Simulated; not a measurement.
Values are calculated unless marked as measured or tabulated.
La3+, 54 electrons, occupied as [Xe] (the NIST ground configuration). Level of theory: scalar-relativistic Kohn-Sham, AM05, spin-polarised, spherical densities, finite nucleus; Fermi nuclear charge, rms radius 4.855 fm (a radial shooting solver on a logarithmic mesh with Libxc functionals).

Local quantities along the radius. ELF = 1/(1 + alpha^2) is the electron localisation function; alpha = (tau - tau_W)/tau_unif compares the Pauli kinetic energy density with that of the uniform gas (summed over spins). tau is taken from the large components.

```
   r/bohr * ELF (the largest magnitude, 0.999, reaches the edge; | marks zero)
 0.001772 |                                                      *
 0.002345 |                                                      *
 0.003078 |                                                      *
 0.004072 |                                                      *
 0.005388 |                                                      *
 0.007073 |                                                      *
 0.009358 |                                                      *
  0.01238 |                                                     *
  0.01638 |                                                   *
   0.0215 |                                          *
  0.02845 |                         *
  0.03765 |                 *
  0.04981 |                         *
  0.06538 |                                      *
  0.08651 |                                       *
   0.1145 |                         *
   0.1514 |                  *
   0.1988 |                                 *
    0.263 |                                         *
    0.348 |                     *
   0.4568 |             *
   0.6044 |                                       *
   0.7997 |                                    *
    1.058 |               *
    1.389 |                          *
    1.838 |                                            *
    2.431 |                                       *
    3.217 |            *
    4.223 |*
    5.587 *
```

On this mesh the ELF has minima near r = 0.038, 0.15, 0.40, 1.2 bohr, which separate the shells, and maxima near 0.076 (0.75), 0.26 (0.76), 0.70 (0.76), 1.8 (0.82).

The run behind this took 0.23 s (wall time) on one thread of Arm Neoverse V2. The host was shared, so the time is rough.
